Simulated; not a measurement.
The rhodium ion Rh36+, configuration [He] 2s2 2p5. Calculated with a radial shooting solver on a logarithmic mesh with Libxc functionals: scalar-relativistic Kohn-Sham, Wu-Cohen GGA, spin-polarised, spherical densities, finite nucleus; open shells are filled with parallel spins first (spin-orbit coupling, left out, can overturn this in heavy ions); Fermi nuclear charge, rms radius 4.4945 fm.

Unscreened Slater integrals over Kohn-Sham orbitals (hartree). They are taken over the spin-up orbitals. Empty in this configuration: 3s.

| integral | value |
|---|---|
| F0(2p,2p) | 7.6160 |
| F2(2p,2p) | 3.6307 |
| F0(2p,2s) | 6.9600 |
| G1(2p,2s) | 3.9361 |
| F0(2p,1s) | 10.330 |
| G1(2p,1s) | 1.9609 |
| F0(2p,3s) | 3.5730 |
| G1(2p,3s) | 0.37959 |
| F0(2s,2s) | 6.5481 |
| F0(2s,1s) | 9.2020 |
| G0(2s,1s) | 0.91322 |
| F0(2s,3s) | 3.4900 |
| G0(2s,3s) | 0.30180 |
| F0(1s,1s) | 28.918 |
| F0(1s,3s) | 4.1019 |
| G0(1s,3s) | 0.21671 |
| F0(3s,3s) | 2.7322 |

Derived for the open shells (J is the average intra-shell exchange parameter used in DFT+U). 2p: J = F2/5 = 0.7261 hartree.

Run time: the calculation behind this took 0.08 s of wall time on one thread (processor not recorded).
